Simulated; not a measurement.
Reactions of `FC#C[CH2][GeH3]`.

Computed with an electronic-structure code on PBE0-D4/def2-TZVP structures; ΔE is electronic, products minus reactants. CCSD(T)/CBS is the MP2 limit (def2-TZVPP, def2-QZVPP) plus CCSD(T) − MP2 in def2-TZVPP, frozen cores. This one scheme is used for every species. Functionals use def2-TZVPP. B3LYP here is the variant with VWN-RPA as its local correlation; programs differ in this. def2 core potentials past Kr. For Ge, Te outer-core shells are correlated without core-valence functions, which leaves a few kJ/mol of doubt a bond. Scalar relativity is left out up to krypton. One conformer a species, not always the lowest.

```json
{"reaction": "`FC#C[CH2][GeH3]` + BH₃ → `B[CH2][GeH3]` + `C#CF`", "B3LYP-D4 (eV)": "-0.54", "PBE0-D4 (eV)": "-0.56", "CCSD(T)/CBS(def2) (eV)": "-0.58"}
{"reaction": "`FC#C[CH2][GeH3]` + `N[SiH3]` → `[SiH3]N[CH2][GeH3]` + `C#CF`", "B3LYP-D4 (eV)": "0.66", "PBE0-D4 (eV)": "0.71", "CCSD(T)/CBS(def2) (eV)": "0.67"}
{"reaction": "`FC#C[CH2][GeH3]` + BH₃ → `BCC#CF` + GeH₄", "B3LYP-D4 (eV)": "-0.26", "PBE0-D4 (eV)": "-0.29", "CCSD(T)/CBS(def2) (eV)": "-0.21"}
{"reaction": "`FC#C[CH2][GeH3]` + H₂Te → `FC#C[TeH]` + `[CH3][GeH3]`", "B3LYP-D4 (eV)": "0.02", "PBE0-D4 (eV)": "0.05", "CCSD(T)/CBS(def2) (eV)": "-0.03"}
```

Largest T1 diagnostic: 0.013, for `C#CF`.

Wall-clock times of runs on species here (3 to 13 atoms): PBE0-D4/def2-TZVPP single point (11 runs), 0.25 to 6.5 s each; PBE0-D4/def2-TZVP vibrational analysis (10 runs), 1.5 s to 2.3 min each. They ran on 2 to 4 threads of various AMD EPYC and Arm Neoverse processors (where recorded). Some hosts were shared with other jobs. The program was a development build.
